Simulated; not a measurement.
(Cl2Al-mu-NCS)2 (Al₂C₂S₂N₂Cl₄). Total charge 0; triplet. Geometry PBE0-D4/def2-SVP, that of the neutral singlet; atoms count from 1.

Cartesian coordinates in Å:
```
Al 0.2714 -1.3213 0.4993
Cl 2.0424 -2.2982 -0.0422
Cl -1.1018 -2.2673 1.7656
N 0.6020 0.5162 1.0385
C 1.1530 1.0010 2.0214
S 1.8478 1.6129 3.2622
Al -0.2527 1.3212 -0.5101
Cl 1.1432 2.2364 -1.7742
Cl -2.0132 2.3281 0.0103
N -0.6021 -0.5160 -1.0385
C -1.1801 -1.0006 -2.0059
S -1.9099 -1.6124 -3.2265
```

At PBE0-D4/def2-TZVP a singlet of charge 0 lies 4.07 eV below the triplet at the same geometry.

(1) Estimate the Mulliken populations from the PBE0/def2-TZVP orbitals of the program.

(2) Where does the spin sit?

(3) And the Mayer bond orders between heavy atoms (over 0.3)?

Results:

(1) 
```
atom  charge (e)  spin (α − β)
 Al1        0.44          0.06
 Cl2       -0.24          0.01
 Cl3       -0.24          0.02
  N4       -0.13         -0.01
  C5        0.18          0.01
  S6       -0.04          0.02
 Al7        0.44          0.06
 Cl8       -0.24          0.02
 Cl9       -0.24          0.01
 N10       -0.06          0.36
 C11        0.04          0.49
 S12        0.08          0.97
```
Mulliken values depend strongly on the basis.

(2) Summed by element: Al 0.11, Cl 0.06, N 0.35, C 0.50, S 0.98, of 2 unpaired in all. Largest on single atoms: S12 0.97, C11 0.49, N10 0.36.

(3) Al1–Cl2 1.21 (2.09 Å); Al1–Cl3 1.20 (2.09 Å); Al1–N4 0.66 (1.94 Å); Al1–N10 0.70 (1.94 Å); N4–C5 1.83 (1.23 Å); N4–Al7 0.67 (1.94 Å); C5–S6 2.23 (1.55 Å); Al7–Cl8 1.20 (2.09 Å); Al7–Cl9 1.21 (2.09 Å); Al7–N10 0.70 (1.94 Å); N10–C11 1.72 (1.23 Å); C11–S12 1.71 (1.55 Å).
